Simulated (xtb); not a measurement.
xtb input (GFN1-xTB):

```bash
xtb mol.xyz --gfn 1 --sp --chrg 1 --uhf 1
```
mol.xyz:
```
3

Y      0.93360853    -0.44358816     0.26407838
O      1.56279703    -0.00288107    -1.54844025
Br    -1.39751739     0.49494247     0.05967043
```

Output:

```
           -------------------------------------------------
          |                Calculation Setup                |
           -------------------------------------------------

           -------------------------------------------------
          |                 G F N 1 - x T B                 |
           -------------------------------------------------

        Reference                      10.1021/acs.jctc.7b00118
      * Hamiltonian:
        H0-scaling (s, p, d)           1.850000    2.250000    2.000000
        zeta-weighting                 0.000000
      * Dispersion:
        s8                             2.400000
        a1                             0.630000
        a2                             5.000000
        s9                             0.000000
      * Repulsion:
        kExp                           1.500000
        rExp                           1.000000
      * Coulomb:
        alpha                          2.000000
        third order                    atomic
        anisotropic                    false
      * Halogen bond correction:
        rad-scale                      1.300000
        damping                        0.440000

          ...................................................
          :                      SETUP                      :
          :.................................................:
          :  # basis functions                  24          :
          :  # atomic orbitals                  22          :
          :  # shells                            8          :
          :  # electrons                        15          :
          :  # halogen bonds                     1          :
          :  max. iterations                   250          :
          :  Hamiltonian                  GFN1-xTB          :
          :  restarted?                      false          :
          :  GBSA solvation                  false          :
          :  PC potential                    false          :
          :  electronic temp.          300.0000000     K    :
          :  accuracy                    1.0000000          :
          :  -> integral cutoff          0.2500000E+02      :
          :  -> integral neglect         0.1000000E-07      :
          :  -> SCF convergence          0.1000000E-05 Eh   :
          :  -> wf. convergence          0.2000000E-04 e    :
          :  Broyden damping             0.4000000          :
          :  net charge                          1          :
          :  unpaired electrons                  1          :
          ...................................................

 iter      E             dE          RMSdq      gap      omega  full diag
   1    -31.6293429 -0.316293E+02  0.610E+01    0.67       0.0  T
   2     -6.9526705  0.246767E+02  0.118E+01    0.22       1.0  T
   3     -8.1510891 -0.119842E+01  0.277E+01    1.00       1.0  T
   4     -7.7638349  0.387254E+00  0.267E+01    8.28       1.0  T
   5     -7.8577676 -0.939327E-01  0.270E+01    7.79       1.0  T
   6     -7.5337437  0.324024E+00  0.206E+01    8.57       1.0  T
   7     -8.9689377 -0.143519E+01  0.115E+01    2.50       1.0  T
   8     -9.0138285 -0.448908E-01  0.114E+01    3.01       1.0  T
   9    -75.4921463 -0.664783E+02  0.760E+01    0.03       1.0  T
  10    -76.2499335 -0.757787E+00  0.768E+01    0.11       1.0  T
  11    -75.6175653  0.632368E+00  0.756E+01    0.06       1.0  T
  12     21.5260499  0.971436E+02  0.504E+01    0.00       1.0  T
  13     23.9877264  0.246168E+01  0.515E+01    0.00       1.0  T
  14     31.9298349  0.794211E+01  0.545E+01    0.00       1.0  T
  15     31.3260475 -0.603787E+00  0.540E+01    0.00       1.0  T
  16     -6.9894028 -0.383155E+02  0.204E+01    0.40       1.0  T
  17     -8.2909033 -0.130150E+01  0.247E+01    2.08       1.0  T
  18     -7.6415869  0.649316E+00  0.135E+01    6.86       1.0  T
  19     -8.2898626 -0.648276E+00  0.916E+00    7.11       1.0  T
  20    -14.1646044 -0.587474E+01  0.449E+01    0.10       1.0  T
  21     -7.6108953  0.655371E+01  0.255E+01    8.31       1.0  T
  22     -8.2064891 -0.595594E+00  0.120E+01    7.31       1.0  T
  23     -8.9560967 -0.749608E+00  0.727E+00    2.55       1.0  T
  24     -8.6210782  0.335019E+00  0.881E+00    1.32       1.0  T
  25     -8.6126678  0.841042E-02  0.772E+00    6.02       1.0  T
  26     -8.5602850  0.523828E-01  0.808E+00    1.24       1.0  T
  27     -8.7807227 -0.220438E+00  0.588E+00    5.10       1.0  T
  28     -8.6286426  0.152080E+00  0.723E+00    1.32       1.0  T
  29     -8.7862093 -0.157567E+00  0.533E+00    5.08       1.0  T
  30     -8.9471606 -0.160951E+00  0.384E+00    2.20       1.0  T
  31     -8.9922773 -0.451166E-01  0.270E+00    2.97       1.0  T
  32     -8.9949463 -0.266905E-02  0.245E+00    2.92       1.0  T
  33     -8.9458399  0.491065E-01  0.284E+00    3.81       1.0  T
  34     -8.9581431 -0.123033E-01  0.267E+00    3.77       1.0  T
  35     -8.9839929 -0.258498E-01  0.224E+00    3.45       1.0  T
  36     -8.9751103  0.888256E-02  0.237E+00    3.53       1.0  T
  37     -8.9795090 -0.439863E-02  0.230E+00    3.47       1.0  T
  38     -8.9765169  0.299211E-02  0.236E+00    3.51       1.0  T
  39     -8.9745159  0.200093E-02  0.237E+00    3.52       1.0  T
  40     -8.9751676 -0.651683E-03  0.236E+00    3.51       1.0  T
  41     -8.9750174  0.150242E-03  0.236E+00    3.51       1.0  T
  42     -8.9714698  0.354759E-02  0.225E+00    3.56       1.0  T
  43     -8.9736113 -0.214152E-02  0.197E+00    3.60       1.0  T
  44     -9.0014959 -0.278846E-01  0.123E+00    3.31       1.0  T
  45     -9.0122900 -0.107940E-01  0.971E-01    3.02       1.0  T
  46     -9.0126844 -0.394475E-03  0.971E-01    3.03       1.0  T
  47     -9.0131457 -0.461288E-03  0.101E+00    2.98       1.0  T
  48     -9.0129868  0.158935E-03  0.100E+00    2.99       1.0  T
  49     -9.0129690  0.177651E-04  0.990E-01    3.00       1.0  T
  50     -9.0135433 -0.574251E-03  0.970E-01    2.98       1.0  T
  51     -9.0145956 -0.105229E-02  0.804E-01    3.04       1.0  T
  52     -9.0172505 -0.265499E-02  0.569E-01    3.01       1.0  T
  53     -9.0183802 -0.112966E-02  0.314E-01    3.00       1.0  T
  54     -9.0188233 -0.443136E-03  0.107E-01    3.04       1.0  T
  55     -9.0187664  0.569110E-04  0.115E-01    3.00       1.0  T
  56     -9.0188516 -0.851251E-04  0.490E-02    3.05       1.2  T
  57     -9.0188650 -0.134124E-04  0.352E-02    3.02       1.6  T
  58     -9.0188767 -0.117012E-04  0.812E-03    3.03       7.1  T
  59     -9.0188757  0.101157E-05  0.123E-02    3.04       4.7  T
  60     -9.0188764 -0.794890E-06  0.782E-03    3.03       7.4  T
  61     -9.0188771 -0.608132E-06  0.100E-03    3.03      57.6  T
  62     -9.0188771 -0.631202E-08  0.269E-04    3.03     214.4  T
  63     -9.0188771 -0.411024E-09  0.361E-05    3.03    1599.5  T
  64     -9.0188771  0.873257E-11  0.359E-05    3.03    1610.4  T

   *** convergence criteria satisfied after 64 iterations ***

         #    Occupation            Energy/Eh            Energy/eV
      -------------------------------------------------------------
         1        2.0000           -1.0516348             -28.6164
         2        2.0000           -1.0059056             -27.3721
         3        2.0000           -0.8161724             -22.2092
         4        2.0000           -0.7659002             -20.8412
         5        2.0000           -0.7569729             -20.5983
         6        1.9999           -0.7484477             -20.3663
         7        1.8730           -0.7412334             -20.1700
         8        1.1271           -0.7375719             -20.0704 (HOMO)
         9                         -0.6260473             -17.0356 (LUMO)
        10                         -0.5996922             -16.3185
        11                         -0.5967426             -16.2382
        12                         -0.5954397             -16.2027
        13                         -0.5830415             -15.8654
       ...                                ...                  ...
        22                         -0.0037990              -0.1034
      -------------------------------------------------------------
                  HL-Gap            0.1115246 Eh            3.0347 eV
             Fermi-level           -0.7106060 Eh          -19.3366 eV

 SCC (total)                   0 d,  0 h,  0 min,  0.009 sec
 SCC setup                      ...        0 min,  0.000 sec (  0.728%)
 Dispersion                     ...        0 min,  0.000 sec (  0.446%)
 classical contributions        ...        0 min,  0.000 sec (  0.137%)
 integral evaluation            ...        0 min,  0.001 sec (  8.765%)
 iterations                     ...        0 min,  0.007 sec ( 77.004%)
 molecular gradient             ...        0 min,  0.001 sec ( 11.734%)
 printout                       ...        0 min,  0.000 sec (  1.087%)

         :::::::::::::::::::::::::::::::::::::::::::::::::::::
         ::                     SUMMARY                     ::
         :::::::::::::::::::::::::::::::::::::::::::::::::::::
         :: total energy              -8.995152747011 Eh    ::
         :: gradient norm              0.039461111824 Eh/a0 ::
         :: HOMO-LUMO gap              3.034737862328 eV    ::
         ::.................................................::
         :: SCC energy                -9.018877064221 Eh    ::
         :: -> electrostatic           0.212329009468 Eh    ::
         :: repulsion energy           0.024617195369 Eh    ::
         :: dispersion energy         -0.000892877434 Eh    ::
         :: halogen bond corr.        -0.000000000726 Eh    ::
         :: add. restraining           0.000000000000 Eh    ::
         :: total charge               1.000000000004 e     ::
         :::::::::::::::::::::::::::::::::::::::::::::::::::::

           -------------------------------------------------
          |                Property Printout                |
           -------------------------------------------------

    * Orbital Energies and Occupations

         #    Occupation            Energy/Eh            Energy/eV
      -------------------------------------------------------------
         1        2.0000           -1.0516348             -28.6164
         2        2.0000           -1.0059056             -27.3721
         3        2.0000           -0.8161724             -22.2092
         4        2.0000           -0.7659002             -20.8412
         5        2.0000           -0.7569729             -20.5983
         6        1.9999           -0.7484477             -20.3663
         7        1.8730           -0.7412334             -20.1700
         8        1.1271           -0.7375719             -20.0704 (HOMO)
         9                         -0.6260473             -17.0356 (LUMO)
        10                         -0.5996922             -16.3185
        11                         -0.5967426             -16.2382
        12                         -0.5954397             -16.2027
        13                         -0.5830415             -15.8654
        14                         -0.5584649             -15.1966
        15                         -0.4331934             -11.7878
        16                         -0.4044726             -11.0063
        17                         -0.4043725             -11.0035
        18                         -0.3964976             -10.7893
        19                         -0.3841208             -10.4525
       ...                                ...                  ...
        22                         -0.0037990              -0.1034
      -------------------------------------------------------------
                  HL-Gap            0.1115246 Eh            3.0347 eV
             Fermi-level           -0.7106060 Eh          -19.3366 eV

  Mulliken/CM5 charges         n(s)   n(p)   n(d)
Note: The following floating-point exceptions are signalling: IEEE_UNDERFLOW_FLAG IEEE_DENORMAL
normal termination of xtb
     1Y     1.10484  1.42407   0.936  0.838  0.121
     2O    -0.29204 -0.52618   1.657  4.635  0.000
     3Br    0.18721  0.10211   1.805  5.009 -0.001

Wiberg/Mayer (AO) data.
largest (>0.10) Wiberg bond orders for each atom

 ---------------------------------------------------------------------------
     #   Z sym  total        # sym  WBO       # sym  WBO       # sym  WBO
 ---------------------------------------------------------------------------
     1  39 Y    2.653 --     2 O    1.380     3 Br   1.273
     2   8 O    1.705 --     1 Y    1.380     3 Br   0.325
     3  35 Br   1.597 --     1 Y    1.273     2 O    0.325
 ---------------------------------------------------------------------------

Topologies differ in total number of bonds
Writing topology from bond orders to xtbtopo.mol

 dipole moment from electron density (au)
     X       Y       Z
   1.3789  -1.3787   2.3370  total (Debye):    7.736

           -------------------------------------------------
          | TOTAL ENERGY               -8.995152747011 Eh   |
          | GRADIENT NORM               0.039461111824 Eh/α |
          | HOMO-LUMO GAP               3.034737862328 eV   |
           -------------------------------------------------

------------------------------------------------------------------------
------------------------------------------------------------------------
 total:
 SCF:
```
